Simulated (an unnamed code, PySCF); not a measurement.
Two conformers of C2H5BO (SMILES C=CBO), B3LYP-D3(BJ)/def2-TZVP minima.
Conformer 1 (charge 0, multiplicity 1):
```xyz
9

C      1.61704    -0.07311    -0.01827
C      0.38375    -0.41675    -0.39930
B     -0.86813     0.24696     0.21480
O     -2.09899    -0.14551    -0.21323
H      1.77672     0.68771     0.73890
H      2.50975    -0.52618    -0.43591
H      0.27163    -1.18467    -1.16187
H     -0.76702     1.09615     1.05673
H     -2.82476     0.31540     0.21816
```
Conformer 2 (charge 0, multiplicity 1):
```xyz
9

C     -1.46598     0.29421     0.54601
C     -0.51728    -0.64239     0.46425
B      0.99624    -0.31062     0.37376
O      1.38317     0.99538     0.37849
H     -1.21132     1.34834     0.55278
H     -2.52160     0.05248     0.60869
H     -0.82899    -1.68381     0.46132
H      1.83070    -1.16891     0.29999
H      2.33506     1.11533     0.31937
```

No zero-point or thermal terms.

Cores are frozen in the correlated methods. CBS(a, b) extrapolates the correlation energy as X⁻³ and adds the Hartree–Fock energy of set b. Rows in 6-31G* carry no dispersion term and start afresh at each structure (6-31G* with six Cartesian d functions). MP2/6-31G* freezes PySCF's default core.

Programs: unnamed code (Gaussian basis) for Hartree–Fock, density functionals and correlated methods; PySCF for 6-31G* rows, the dispersion terms. Each number belongs to the level named beside it.

Q: What electronic energy of conformer 2 less that of conformer 1 does revPBE-D3(BJ)/def2-TZVPP give?

A: 7 kJ/mol

The unnamed code is a first-principles code.
